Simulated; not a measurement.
The numbers below are computed, except where a source is named.
The carbon ion C3+, 3 electrons, occupied as [He] 3d1 (not the ground configuration).

Level of theory: non-relativistic Kohn-Sham, BLYP, spin-polarised, spherical densities, point nucleus; open shells are filled with parallel spins first (a radial shooting solver on a logarithmic mesh with Libxc functionals).

Energy parts (eV):
| part | energy |
|---|---|
| total | -905.741 |
| kinetic | 904.477 |
| electron-nucleus | -1929.302 |
| Hartree | 220.510 |
| exchange-correlation | -101.427 |

Orbitals (lengths in bohr, moments of r in powers of bohr; <r^-3> diverges for s and p1/2; r(max) is where P^2 peaks):
orbital  occ.  eigenvalue (eV)    <r^2>  r(max)    <r^4>  <r^-3>
1s up       1        -346.0342  0.09691  0.1733  0.02444       -
1s down     1        -346.0586  0.09724  0.1733  0.02474       -
3d up       1         -20.8512    7.692   2.220    95.23  0.1621

The highest occupied level is 3d up at -20.851 eV. Summed over all electrons, <r^2> = 7.886 bohr^2, which gives a Langevin (diamagnetic) susceptibility term of -6.25 x 10^-6 cm^3/mol.

Run on one thread of a shared host, so times are rough (Arm Neoverse V2): 0.05 s of CPU time, 0.05 s wall, 14 iterations on 2476 mesh points.
